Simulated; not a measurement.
All-electron atom: As13+ in [Ar] 3d2.

Method: Dirac Kohn-Sham, OLYP, spin-unpolarised, spherical densities, point nucleus; open shells are shared between the two j in proportion to 2j + 1; computed with a radial shooting solver on a logarithmic mesh with Libxc functionals.

Energy parts (eV):
part                       energy
total                  -59446.893
kinetic                 60860.546
electron-nucleus      -135273.222
Hartree                 16907.027
exchange-correlation    -1941.244

Orbitals (lengths in bohr, moments of r in powers of bohr; r(90%) holds 90 % of the orbital's charge):
| orbital | occ. | eigenvalue (eV) | <r^4> | <r^2> | r(90%) |
|---|---|---|---|---|---|
| 1s1/2 | 2 | -12121.07 | 0.00002003 | 0.002789 | 0.0814 |
| 2s1/2 | 2 | -1899.108 | 0.003969 | 0.04798 | 0.312 |
| 2p1/2 | 2 | -1741.710 | 0.002761 | 0.03711 | 0.284 |
| 2p3/2 | 4 | -1705.039 | 0.002955 | 0.03854 | 0.289 |
| 3s1/2 | 2 | -543.8881 | 0.1714 | 0.3375 | 0.796 |
| 3p1/2 | 2 | -490.2495 | 0.1751 | 0.3339 | 0.803 |
| 3p3/2 | 4 | -483.6285 | 0.1837 | 0.3423 | 0.812 |
| 3d3/2 | 0.8 | -395.9944 | 0.1648 | 0.3043 | 0.794 |
| 3d5/2 | 1.2 | -394.7642 | 0.1670 | 0.3066 | 0.796 |
| 4s1/2 | 0 | -243.8331 | 3.127 | 1.509 | 1.63 |
| 4p1/2 | 0 | -224.6754 | 3.530 | 1.594 | 1.69 |
| 4p3/2 | 0 | -222.8951 | 3.640 | 1.620 | 1.70 |
| 4d3/2 | 0 | -192.6610 | 4.306 | 1.736 | 1.78 |
| 4d5/2 | 0 | -192.3264 | 4.338 | 1.743 | 1.78 |
| 4f5/2 | 0 | -164.2354 | 4.049 | 1.644 | 1.77 |
| 4f7/2 | 0 | -164.1737 | 4.057 | 1.646 | 1.77 |

The highest occupied level is 3d5/2 at -394.76 eV. Summed over all electrons, <r^2> = 3.653 bohr^2, which gives a Langevin (diamagnetic) susceptibility term of -2.89 x 10^-6 cm^3/mol. For comparison, the ionisation energy in NIST's Atomic Spectra Database is 418 eV (theoretical). In exact Kohn-Sham theory the highest level is minus the ionisation energy, but local and semilocal functionals leave it too shallow, through self-interaction and a potential that decays too fast; potentials with the right tail come closer.

Beside tabulated values, note that spin-unpolarised runs miss the spin-polarisation part of the exchange energy of open shells.

The run behind this took 0.09 s of wall time on one thread (processor not recorded).
